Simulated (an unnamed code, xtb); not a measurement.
C3H6Al: where a starting geometry ends

The starting geometry of this gas-phase doublet was built from a drawn formula by distance geometry and a force field; its bonds are those of `C[C]1[CH2][AlH]1`.

```json
{"atom": "C", "x (Å)": "-1.2274", "y (Å)": "-1.8314", "z (Å)": "2.0953"}
{"atom": "C", "x (Å)": "-0.9329", "y (Å)": "-0.3380", "z (Å)": "2.2934"}
{"atom": "C", "x (Å)": "-0.0326", "y (Å)": "0.2520", "z (Å)": "1.2818"}
{"atom": "Al", "x (Å)": "0.9405", "y (Å)": "-0.0470", "z (Å)": "2.9637"}
{"atom": "H", "x (Å)": "-2.0906", "y (Å)": "-1.9258", "z (Å)": "1.3810"}
{"atom": "H", "x (Å)": "-1.5555", "y (Å)": "-2.3234", "z (Å)": "3.0383"}
{"atom": "H", "x (Å)": "-0.3717", "y (Å)": "-2.4324", "z (Å)": "1.6803"}
{"atom": "H", "x (Å)": "0.2499", "y (Å)": "-0.4014", "z (Å)": "0.4361"}
{"atom": "H", "x (Å)": "-0.2621", "y (Å)": "1.3153", "z (Å)": "1.0381"}
{"atom": "H", "x (Å)": "1.8884", "y (Å)": "0.5314", "z (Å)": "4.1029"}
```

Question: Predict what it relaxes into with r2SCAN-D4/def2-SVP.

Answer: It keeps its bonds, and is `C[C]1[CH2][AlH]1`.

The energy falls by 0.91 eV over 13 steps:

```csv
step,E − E(last) (eV)
1,0.912
2,0.348
4,0.037
5,0.024
6,0.008
8,0.001
9,0.000
10,0.000
12,0.000
13,0.000
```

Final geometry (Å):

```xyz
10

C    -1.3078   -1.8985    2.0750
C    -0.4384   -0.7373    2.3641
C     0.1610    0.1708    1.2956
Al    0.9123    0.3207    3.0877
H    -2.2785   -1.5601    1.6606
H    -1.5168   -2.5197    2.9598
H    -0.8609   -2.5445    1.2927
H     0.5342   -0.3223    0.3762
H    -0.4818    1.0255    0.9924
H     1.8829    0.8647    4.2068
```

From the same start GFN2-xTB ends elsewhere, at `C=[C](C)[AlH]`.

No frequencies were run, so the end isn't proven a minimum. Open shells are spin-unrestricted. Run with the unnamed code, 73 s on 2 threads of Arm Neoverse V1 (shared host).
